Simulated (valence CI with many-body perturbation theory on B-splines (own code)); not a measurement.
## Rg47+: one-electron terms

Method: relativistic CI+MBPT: four valence electrons over a frozen Dirac-Fock core [Kr] 4d10 4f14, a basis of 11 s, 11 p, 10 d, 8 f, 5 g, 2 h functions for each j, with the one-electron correlation potential Σ1 (screened to all orders), the two-electron term Σ2, the three-electron term Σ3, Breit, model QED; selected single and double excitations, second order for the rest, scaled by the run's own slope (own B-spline code, finite nucleus).

No measured spectrum was set against this ion. As an estimate, large intervals hold to a few tenths of a per cent, small ones and those within an open d or f shell to about a per cent. The list stops below the first excitations out of the core. The start configuration was taken from a lighter ion of the sequence.

These are the spectroscopic orbitals of the CI (the correlating ones are not listed), shaped by the core and the other valence electrons. h is the expectation value of the core's Dirac-Fock operator, without the valence repulsion; Σ1 is computed up to l = 3 at one energy for each symmetry, that of its lowest orbital but kept below the first core excitation, so for empty shells it is not the orbital's own correlation shift; Breit and QED include the response of the core.

```tsv
Orbital	h (hartree)	Σ1 (cm⁻¹)	Breit (cm⁻¹)	QED (cm⁻¹)	⟨r⟩ (bohr)
5s1/2	-91.171	-28701	25093	17906	0.4314
6s1/2	-56.5	-10157	11606	8446	0.6969
7s1/2	-38.569	-4964	6240	4652	1.025
8s1/2	-28.026	-2863	3807	2853	1.414
9s1/2	-21.29	-1818	2497	1878	1.866
10s1/2	-16.723	-1232	1727	1302	2.380
5p1/2	-87.067	-29653	38009	3923	0.4343
6p1/2	-54.382	-10519	17706	1853	0.7079
7p1/2	-37.343	-5227	9532	1039	1.042
8p1/2	-27.254	-3041	5875	643	1.438
9p1/2	-20.774	-1942	3881	426	1.896
10p1/2	-16.361	-1322	2698	297	2.417
5p3/2	-77.311	-20338	15409	3931	0.4923
6p3/2	-49.564	-8096	7567	1954	0.7794
7p3/2	-34.584	-4236	5144	1127	1.127
8p3/2	-25.523	-2537	3233	710	1.537
9p3/2	-19.616	-1651	2165	476	2.010
10p3/2	-15.548	-1139	1521	335	2.545
5d3/2	-71.105	-19058	13292	-505	0.4995
6d3/2	-46.285	-8020	6719	-241	0.7995
7d3/2	-32.645	-4336	3940	-137	1.159
8d3/2	-24.282	-2648	2511	-85.6	1.581
9d3/2	-18.774	-1747	1699	-57.2	2.066
5d5/2	-69.423	-17299	8898	166	0.5134
6d5/2	-45.417	-7410	4485	96.6	0.8160
7d5/2	-32.133	-4030	2700	60.6	1.179
8d5/2	-23.954	-2470	1717	40.2	1.604
9d5/2	-18.551	-1633	1161	27.9	2.092
5f5/2	-61.918	-16114	5043	-707	0.5177
6f5/2	-41.525	-7116	2727	-373	0.8359
7f5/2	-29.839	-3925	1627	-223	1.215
8f5/2	-22.484	-2429	1053	-144	1.655
5f7/2	-61.437	-15275	2731	-386	0.5230
6f7/2	-41.266	-6717	1399	-202	0.8421
7f7/2	-29.681	-3697	827	-119	1.222
8f7/2	-22.381	-2286	527	-76.6	1.664
5g7/2	-54.359		1496	-208	0.5091
6g7/2	-37.752		786	-142	0.8431
7g7/2	-27.632		443	-93.5	1.237
5g9/2	-54.27		263	-109	0.5110
6g9/2	-37.683		99	-78.8	0.8457
7g9/2	-27.584		44.8	-52.2	1.240
6h9/2	-36.229				0.7967
6h11/2	-36.204				0.7977
```

Among the shells of the start configuration 5s2 5p2, Σ1 is largest in size for 5p1/2, where it is 0.16 % of h.

Lowest root of each symmetry, sizes in configuration state functions:

```
J  Parity  Roots  Reference  Variational  Second order  Change by selected CI (cm⁻¹)  Change by second order (cm⁻¹)
0    even      2         46         4825         45498                         -6638                             -2
1    even      2        102        13511        101625                         -5363                             -8
2    even      2        148        14194        174810                         -5625                            -10
1     odd      2        115        14272        137352                         -6532                             -9
2     odd      2        150        17156        164133                         -5710                            -14
```

The run behind this took 1.7 min (wall time) on one thread of Arm Neoverse V1. The host was shared with other jobs, which can slow a run.
